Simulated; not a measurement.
Values are calculated unless marked as measured or tabulated.
As XX, configuration [Ne] 3s2 3p2.

Code: a radial shooting solver on a logarithmic mesh with Libxc functionals. Model: Dirac Kohn-Sham, LDA (Slater exchange, Perdew-Wang correlation), spin-unpolarised, spherical densities, finite nucleus; open shells fill j = l - 1/2 first; Fermi nuclear charge, rms radius 4.0968 fm.

Energy parts (eV):
total: -55846.957
kinetic: 57249.638
electron-nucleus: -123085.500
Hartree: 11529.675
exchange-correlation: -1540.770

Orbitals (lengths in bohr, moments of r in powers of bohr; r(max) is where P^2 peaks):
orbital  occ.  eigenvalue (eV)      <r>       <r^4>   r(max)
1s1/2       2        -12465.26  0.04555  0.00002007  0.02978
2s1/2       2        -2229.896   0.2005    0.003831   0.1696
2p1/2       2        -2079.549   0.1725    0.002630   0.1335
2p3/2       4        -2042.249   0.1760    0.002810   0.1365
3s1/2       2        -800.5657   0.5086      0.1270   0.4759
3p1/2       2        -750.5942   0.4941      0.1207   0.4578
3p3/2       0        -742.4463   0.4997      0.1258   0.4635
3d3/2       0        -667.1831   0.4501     0.09233   0.3783
3d5/2       0        -665.5257   0.4517     0.09341   0.3798
4s1/2       0        -402.8337   0.9768       1.582   0.9764
4p1/2       0        -382.8097   0.9776       1.635   0.9779
4p3/2       0        -379.8228   0.9854       1.686   0.9864
4f5/2       0        -331.7065   0.8608       1.026   0.7595
4f7/2       0        -331.5064   0.8617       1.030   0.7603

The highest occupied level is 3p1/2 at -750.59 eV. Summed over all electrons, <r^2> = 1.475 bohr^2, which gives a Langevin (diamagnetic) susceptibility term of -1.17 x 10^-6 cm^3/mol.

The run behind this took 0.06 s of wall time on one thread (processor not recorded).
